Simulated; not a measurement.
Problem. No65+, 37 electrons, occupied as [Kr] 4d1. Calculated with a radial shooting solver on a logarithmic mesh with Libxc functionals: scalar-relativistic Kohn-Sham, LDA (Slater exchange, Perdew-Wang correlation), spin-polarised, spherical densities, point nucleus; open shells are filled with parallel spins first (spin-orbit coupling, left out, can overturn this in heavy ions). Some entries of the table are withheld. Estimate them.

orbital  occ.  eigenvalue (Ry)  <1/r> (bohr^-1)
1s up       1        -11348.28            151.3
1s down     1        -11348.27            151.3
2s up       1        -2448.655            35.68
2s down     1        -2448.525            35.68
2p up       3        -2004.332            27.65
2p down     3        -2004.213            27.65
3s up       1        -844.7838            13.14
3s down     1        -844.6895            13.14
3p up       3        -723.0009            10.94
3p down     3        -722.8972            10.95
3d up       5        -638.4415            10.01
3d down     5        -638.3127            10.01
4s up       1        -402.3953            6.310
4s down     1        -402.0512            6.310
4p up       3        -357.6516            5.493
4p down     3        -357.3115            5.492
4d up       1        -324.0096            5.082
4d down     0        -323.6681            5.081
4f up       0        -297.2558              (1)
4f down     0        -296.9655              (2)
5s up       0              (3)            3.661
5s down     0              (4)            3.659
5p up       0              (5)            3.284
5p down     0              (6)            3.282

Solution. 
(1) 4f up <1/r> (bohr^-1): 4.785
(2) 4f down <1/r> (bohr^-1): 4.787
(3) 5s up eigenvalue (Ry): -233.9690
(4) 5s down eigenvalue (Ry): -233.7829
(5) 5p up eigenvalue (Ry): -213.2515
(6) 5p down eigenvalue (Ry): -213.0858

Cost: the run behind this took 0.3 s on one thread (processor not recorded).
